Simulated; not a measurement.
Pd3+, 43 electrons, occupied as [Ar] 3d10 4s2 4p5.75 4d7 4f0.25 (fractional occupations, a model configuration).

Method: Dirac Kohn-Sham, B86b exchange with PBE correlation, spin-unpolarised, spherical densities, point nucleus; open shells are shared between the two j in proportion to 2j + 1; computed with a radial shooting solver on a logarithmic mesh with Libxc functionals.

Energy parts (hartree):
| part | energy |
|---|---|
| total | -5044.45171 |
| kinetic | 5269.32304 |
| electron-nucleus | -12158.76127 |
| Hartree | 1988.34880 |
| exchange-correlation | -143.36228 |

Orbitals (lengths in bohr, moments of r in powers of bohr; <r^-3> diverges for s and p1/2; r(90%) holds 90 % of the orbital's charge):
\begin{tabular}{lrrrrrr}
orbital & occ. & eigenvalue (hartree) & r(90%) & <1/r> & <r^-3> & small-component weight \\ \hline
1s1/2 & 2 & -889.3730 & 0.0571 & 48.25 & - & 2.84e-02 \\
2s1/2 & 2 & -131.2350 & 0.214 & 11.09 & - & 5.91e-03 \\
2p1/2 & 2 & -121.8445 & 0.192 & 11.07 & - & 5.92e-03 \\
2p3/2 & 4 & -115.9849 & 0.198 & 10.43 & 3252 & 5.69e-03 \\
3s1/2 & 2 & -25.01292 & 0.559 & 3.864 & - & 1.65e-03 \\
3p1/2 & 2 & -21.30728 & 0.560 & 3.768 & - & 1.59e-03 \\
3p3/2 & 4 & -20.28557 & 0.575 & 3.613 & 576.3 & 1.53e-03 \\
3d3/2 & 4 & -13.72761 & 0.564 & 3.445 & 87.79 & 1.42e-03 \\
3d5/2 & 6 & -13.52385 & 0.569 & 3.405 & 82.86 & 1.40e-03 \\
4s1/2 & 2 & -4.73038 & 1.36 & 1.478 & - & 4.17e-04 \\
4p1/2 & 1.91667 & -3.57109 & 1.47 & 1.362 & - & 3.64e-04 \\
4p3/2 & 3.83333 & -3.40110 & 1.51 & 1.315 & 96.02 & 3.48e-04 \\
4d3/2 & 2.8 & -1.62521 & 1.98 & 1.034 & 9.589 & 2.28e-04 \\
4d5/2 & 4.2 & -1.60349 & 2.00 & 1.023 & 8.987 & 2.24e-04 \\
4f5/2 & 0.107143 & -0.39234 & 6.32 & 0.2969 & 0.07205 & 2.04e-05 \\
4f7/2 & 0.142857 & -0.39226 & 6.32 & 0.2967 & 0.07161 & 2.04e-05 \\
\end{tabular}

The highest occupied level is 4f7/2 at -10.674 eV. Summed over all electrons, <r^2> = 30.44 bohr^2, which gives a Langevin (diamagnetic) susceptibility term of -24.1 x 10^-6 cm^3/mol.

Cost: the calculation behind this took 0.2 s (wall time) on one thread (processor not recorded).
